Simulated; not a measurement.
The numbers below are computed, except where a source is named.
Neutral copernicium, 112 electrons, occupied as [Rn] 5f14 6d9 7s2 7p1 (a chosen configuration; the ground configuration is not known).

Code: a radial shooting solver on a logarithmic mesh with Libxc functionals. Model: Dirac Kohn-Sham, PW91, spin-unpolarised, spherical densities, finite nucleus; open shells fill j = l - 1/2 first; Fermi nuclear charge, rms radius 6.07 fm (estimated from 0.836 A^(1/3) + 0.57 fm).

Energy parts (eV):
part                       energy
total                 -1288704.29
kinetic                1838998.81
electron-nucleus      -3568227.20
Hartree                 459744.01
exchange-correlation    -19219.92

Orbitals (lengths in bohr, moments of r in powers of bohr; r(max) is where P^2 peaks; r(90%) holds 90 % of the orbital's charge):
orbital  occ.  eigenvalue (eV)       <r>    r(max)  r(90%)      <r^2>  small-component weight
1s1/2       2        -191349.5  0.009826  0.005281  0.0187  0.0001410                2.06e-01
2s1/2       2        -38868.55   0.04027   0.03464  0.0652   0.002001                5.08e-02
2p1/2       2        -37909.94   0.03121   0.02255  0.0548   0.001285                5.16e-02
2p3/2       4        -27067.20   0.04461   0.03457  0.0728   0.002433                3.89e-02
3s1/2       2        -10405.43    0.1068   0.09978   0.159    0.01324                1.79e-02
3p1/2       2        -9925.481   0.09861   0.09064   0.151    0.01153                1.80e-02
3p3/2       4        -7305.731    0.1225    0.1139   0.184    0.01750                1.42e-02
3d3/2       4        -6541.706    0.1044   0.08610   0.163    0.01280                1.41e-02
3d5/2       6        -6093.959    0.1109   0.09178   0.171    0.01432                1.33e-02
4s1/2       2        -2965.935    0.2292    0.2211   0.329    0.05958                6.96e-03
4p1/2       2        -2729.052    0.2245    0.2152   0.326    0.05769                6.89e-03
4p3/2       4        -1983.367    0.2681    0.2578   0.387    0.08175                5.44e-03
4d3/2       4        -1612.147    0.2595    0.2438   0.383    0.07759                5.21e-03
4d5/2       6        -1491.685    0.2711    0.2547   0.399    0.08443                4.91e-03
4f5/2       6        -1004.489    0.2503    0.2082   0.381    0.07232                4.55e-03
4f7/2       8        -969.0765    0.2557    0.2128   0.388    0.07532                4.43e-03
5s1/2       2        -765.7194    0.4539    0.4406   0.639     0.2307                2.63e-03
5p1/2       2        -659.5410    0.4609    0.4443   0.654     0.2390                2.53e-03
5p3/2       4        -446.4144    0.5466    0.5245   0.774     0.3354                1.94e-03
5d3/2       4        -291.0852    0.5783    0.5421   0.833     0.3790                1.69e-03
5d5/2       6        -260.9161    0.6040    0.5646   0.870     0.4132                1.57e-03
6s1/2       2        -137.4778    0.9301    0.8748    1.31     0.9639                7.78e-04
6p1/2       2         -99.3084    0.9927    0.9180    1.41      1.103                6.83e-04
5f5/2       6         -78.1496    0.7028    0.6081    1.06     0.5744                1.14e-03
5f7/2       8         -71.8292    0.7197    0.6206    1.09     0.6028                1.10e-03
6p3/2       4         -55.2697     1.228     1.113    1.75      1.690                4.53e-04
6d3/2       4         -12.4829     1.631     1.338    2.46      3.084                2.55e-04
7s1/2       2         -10.8464     2.396     2.046    3.51      6.505                1.14e-04
6d5/2       5          -9.1489     1.772     1.423    2.70      3.671                2.17e-04
7p1/2       1          -3.7723     3.150     2.466    4.86      11.63                6.31e-05
7p3/2       0          -1.2101     4.874     3.570    7.67      28.21                2.29e-05

The highest occupied level is 7p1/2 at -3.772 eV. The electron density at the nucleus is 3.499e+07 e/bohr^3. Summed over all electrons, <r^2> = 83.46 bohr^2, which gives a Langevin (diamagnetic) susceptibility term of -66.1 x 10^-6 cm^3/mol. The density falls to 0.001 e/bohr^3 at r = 4.47 bohr.

Time and hardware: the run behind this needed 0.23 s of wall time on one thread of Arm Neoverse V2. The host was shared with other jobs, which can slow a run.
